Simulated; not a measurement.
The mean radii <r> (bohr) of the occupied orbitals of an atom or ion are listed with their occupations. All-electron calculation, scalar-relativistic Kohn-Sham, PBE, spin-unpolarised, spherical densities, point nucleus. Program: a radial shooting solver on a logarithmic mesh with Libxc functionals.

| orbital | occ. | <r> |
|---|---|---|
| 1s | 2 | 0.01455 |
| 2s | 2 | 0.06116 |
| 2p | 6 | 0.05639 |
| 3s | 2 | 0.1577 |
| 3p | 6 | 0.1610 |
| 3d | 10 | 0.1462 |
| 4s | 2 | 0.3432 |
| 4p | 6 | 0.3677 |
| 4d | 10 | 0.3824 |
| 4f | 14 | 0.3831 |
| 5s | 2 | 0.7092 |
| 5p | 6 | 0.7830 |
| 5d | 4 | 0.8829 |

Name the element and its charge.

Answer. Z = 88, radium, charge +16: Ra16+ in [Xe] 4f14 5d4. The 1s radius gives Z: for a bare nucleus <r> = (2 gamma + 1)/(2Z) with gamma = sqrt(1 - (Z/c)^2), 0.01439 bohr for Z = 88, and screening makes it slightly larger (0.01455 here). The occupations add up to 72, and the charge is Z minus that.

Cost: the calculation behind this took 0.18 s of wall time on one thread (processor not recorded).
